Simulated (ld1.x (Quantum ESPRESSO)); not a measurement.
promethium: TM pseudisation with LDA (PZ), fully relativistic reference atom.

ld1.x (Quantum ESPRESSO) 7.5 input, shortened:

```
&input
   title='Pm', zed=61., rel=2, dft='PZ', iswitch=3,
   config='[Xe] 4f5 5d0 6s1.5 6p0', rel_dist='average'
 /
 &inputp
   pseudotype=2, tm=.true., lloc=3,
   nlcc=.true., new_core_ps=.true., rcore=1.10
 /
4
5S  1  0   2.00   0.00  2.40  2.40  0.0
5P  2  1   6.00   0.00  1.95  1.95  0.0
5D  3  2   0.00   0.00  3.75  3.75  0.0
4F  4  3   5.00   0.00  1.45  1.45  0.0
 &test
   configts(1)='4f5 5s2 5p6 5d0 6s1.5 6p0'
 /
```

Open shells are filled in proportion to 2j + 1 (rel_dist='average').

Occupied shells without a wave of their own: 6s. They enter only through the test configuration that unscreens the potential, and ld1.x also counts them in the model core charge.

(1) Is a potential produced?

Results:

(1) No. ld1.x (Quantum ESPRESSO) 7.5 stopped with "run_pseudo: Errors in PS-KS equation": the pseudo-atom solver did not find the valence states with the expected number of nodes, which is the usual sign of a ghost state. Before that it printed "Warning: n=2, l=0 expected 1 nodes, found 2".

The calculation behind this lasted 0.93 s of wall time on one thread (processor not recorded).
